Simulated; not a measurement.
An input meant for Li₃Br₄ (charge 0, doublet).

```yaml
crystal:
  periodic: [false, false, false]
  atoms:
    - {symbol: Li, position_ang: [1.627114, 0.179127, -0.797157]}
    - {symbol: Li, position_ang: [-0.536625, -0.688833, 1.596884]}
    - {symbol: Li, position_ang: [-1.751261, 0.818888, -1.285789]}
    - {symbol: Br, position_ang: [-2.621176, -0.036362, 0.722394]}
    - {symbol: Br, position_ang: [1.369564, -2.013013, 0.508942]}
    - {symbol: Br, position_ang: [1.655573, 0.636176, 1.725604]}
    - {symbol: Br, position_ang: [0.256800, 1.104018, -2.470878]}
basis:
  gaussian: {orbitals: def2-mTZVP, final_grid: {core_spheres: 1, valence_spheres: 1, degree: 3}}
magnetization: {spin_polarized: true, initial_magnetization: 1}
hamiltonian: {xc: {name: wB97M-V}}
scf: {lower_state_search: off}
output: {forces: true}
```

```sh
$ dft run in.yaml --threads 4 --pin off --events-out ev --progress --plain --max-ram 4787MiB
```

It prints (some lines left out):

```
Functional definition: wB97M-V
1581 factors; integrals over basis functions are off by at most 2.7e-4 eV
440 factors; integrals over basis functions are off by at most 1.1e-5 eV
mean field evaluation 1: about -280791.3830 eV, gradient 1.1e1 eV
mean field evaluation 2: about -280792.1908 eV, gradient 6.5e0 eV
mean field evaluation 4: about -280792.3385 eV, gradient 2.7e-1 eV
mean field evaluation 8: about -280844.3051 eV, gradient 9.7e1 eV
mean field evaluation 16: about -280857.8465 eV, gradient 2.0e-1 eV
mean field evaluation 32: about -280857.8474 eV, gradient 2.0e-4 eV
mean field -280857.84736854 eV, -10321.3355185073 hartree, gradient 8.4e-6 eV, S^2 0.794427; 0 other end points of the search recorded, 0 dependent functions left out
reference -280857.84736964 eV, -10321.3355185480 hartree; 75, 74 occupied and 93, 94 virtual orbitals, 1581 factors
Total energy: -280857.84736964 eV, -10321.3355185480 hartree
Atom 0 at     1.627114     0.179127    -0.797157 Å, force    -0.032824     0.125118    -0.296628 eV/Å
Atom 1 at    -0.536625    -0.688833     1.596884 Å, force    -0.321377     0.027128     0.028871 eV/Å
Atom 2 at    -1.751261     0.818888    -1.285789 Å, force    -0.009944    -0.001777    -0.002207 eV/Å
Atom 3 at    -2.621176    -0.036362     0.722394 Å, force    -0.069619    -0.104743     0.190678 eV/Å
Atom 4 at     1.369564    -2.013013     0.508942 Å, force     0.417810     3.041706     1.497644 eV/Å
Atom 5 at     1.655573     0.636176     1.725604 Å, force    -0.190205    -3.120032    -1.317100 eV/Å
Atom 6 at     0.256800     1.104018    -2.470878 Å, force     0.206160     0.032599    -0.101258 eV/Å
Dipole moment:     0.120680    -0.047162     0.090679 e Å
Checks for a lower state left out: stability, starts, cluster_reference, orbital_swaps, neighbouring_geometries, increment
```

In this input the integration grid is far too coarse. The calculation finished and met its thresholds. The result belongs to that input, not to the species as meant.

Time and hardware: the calculation behind this (7 atoms in its input) needed 34 s on 4 threads of Arm Neoverse V1. The host was shared, and the program was a development build.
